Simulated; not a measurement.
Values are calculated unless marked as measured or tabulated.
Problem. Spin polarisation of the 2p1 shell in the carbon ion C+. Start: [He] 2s2 2p(up 0.5, down 0.5); electrons of 2p are moved from spin down to spin up, other shells keep equal spins. Code: a radial shooting solver on a logarithmic mesh with Libxc functionals. Model: scalar-relativistic Kohn-Sham, PBE, spin-polarised, spherical densities, finite nucleus; Fermi nuclear charge, rms radius of each element as measured or else 0.836 A^(1/3) + 0.57 fm. Estimate the energy gained and the exchange splitting at a moment of 1 Bohr magnetons.

Solution. At moment 1 the spin-polarisation energy is -0.427 eV and the 2p exchange splitting 1.716 eV, that is 1.716 eV per Bohr magneton; E = -I m^2/4 would give I = 1.709 eV.

Two timed runs behind this needed 0.1 s of wall time each, on one thread (processor not recorded).
